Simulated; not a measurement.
The numbers below are computed, except where a source is named.
All-electron atom: the erbium ion Er44+ in [Ar] 3d6 (the NIST ground configuration).

Level of theory: scalar-relativistic Kohn-Sham, XLYP, spin-unpolarised, spherical densities, finite nucleus; Fermi nuclear charge, rms radius 5.2516 fm (a radial shooting solver on a logarithmic mesh with Libxc functionals).

Energy parts (hartree):
| part | energy |
|---|---|
| total | -11578.2846 |
| kinetic | 12661.0543 |
| electron-nucleus | -26015.2627 |
| Hartree | 1967.7630 |
| exchange-correlation | -191.8392 |

Orbitals (lengths in bohr, moments of r in powers of bohr; <r^-3> diverges for s and p1/2):
orbital,occ.,eigenvalue (hartree),<r^-3>,<r^4>
1s,2,-2197.788,-,8.636e-07
2s,2,-441.5497,-,0.0001311
2p,6,-401.0796,14450,0.00009902
3s,2,-158.1653,-,0.004205
3p,6,-145.8369,3458,0.004236
3d,6,-131.8316,469.2,0.003003
4s,0,-79.88420,-,0.05631
4p,0,-75.07422,1206,0.06130
4d,0,-69.49242,163.0,0.05867
4f,0,-64.52216,43.27,0.03973

The highest occupied level is 3d at -3587.3 eV. The electron density at the nucleus is 9.173e+05 e/bohr^3 (large components only). For comparison, the ionisation energy in NIST's Atomic Spectra Database is 3624 eV (theoretical). In exact Kohn-Sham theory the highest level is minus the ionisation energy, but local and semilocal functionals leave it too shallow, through self-interaction and a potential that decays too fast; potentials with the right tail come closer.

Beside tabulated values, note that spin-unpolarised runs miss the spin-polarisation part of the exchange energy of open shells.

Run time: the run behind this needed 0.12 s on one thread (processor not recorded).
